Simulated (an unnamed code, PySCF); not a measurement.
C2H4N2OSi. Atoms are numbered in the order given.

```xyz
10

O      2.0705     0.5055     0.0000
Si     0.7030    -0.4136     0.0000
N     -0.4341    -0.0715     1.3479
C     -1.5415     0.1904     0.7664
C     -1.5415     0.1904    -0.7664
N     -0.4341    -0.0715    -1.3479
H      1.9752     1.4652     0.0000
H      1.1357    -1.8265     0.0000
H     -2.4702     0.4119     1.3260
H     -2.4702     0.4119    -1.3260
```
Charge 0, spin multiplicity 1.

The structure is a stationary point at r2SCAN-D4/def2-SVP. The structure was generated by enumeration, and PubChem lists no compound with its InChIKey, so it may never have been made. The values are those of a single conformer.

Vertical ionisation energy (IE) and electron affinity (EA) in eV. Rows of orbital energies are one-electron estimates. Where ΔSCF, EOM or ADC give a negative EA the extra electron is unbound and the value depends on the basis.

| level | IE | EA |
|---|---|---|
| −ε(HOMO), −ε(LUMO), r2SCAN/def2-TZVP (PySCF) | 6.58 | 3.43 |
| −ε(HOMO), −ε(LUMO), PBE/def2-TZVP (PySCF) | 6.30 | 3.54 |
| ΔSCF, PBE0/def2-SVPD (unnamed code), final states of multiplicity 2 and 2 | 9.98 | 0.68 |
| ΔSCF, PBE/def2-SVPD (unnamed code), final states of multiplicity 2 and 2 | 9.48 | 0.75 |

What vertical singlet–triplet gap does ΔSCF give with PBE0/def2-SVPD (unnamed code) and with PBE/def2-SVPD (unnamed code)? (Estimate from the structure and the level; the computed values follow.)

2.94 and 2.57 eV (triplet above singlet where positive).
